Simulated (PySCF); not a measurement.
Vertical excitations of a molecule C2H6F2OSi from TDDFT-PBE/def2-SVPD (PySCF), as energy in eV (oscillator strength): 7.18 (0.000), 7.63 (0.004), 7.65 (0.036), 7.88 (0.040), 7.97 (0.002), 8.14 (0.003), 8.29 (0.006), 8.36 (0.012), 8.61 (0.029), 8.65 (0.018). Lowest triplet (TDA): 7.06 eV. Geometry: ωB97X-D3(BJ)/def2-SVP. The values are those of a single conformer.

Task: Which molecule gave these data?
A. FC(F)CO[SiH3]
B. C[Si@@H](O)C(F)F
C. CCO[SiH](F)F
D. C[C@@H](F)[Si@@H](O)F

Result: C, CCO[SiH](F)F
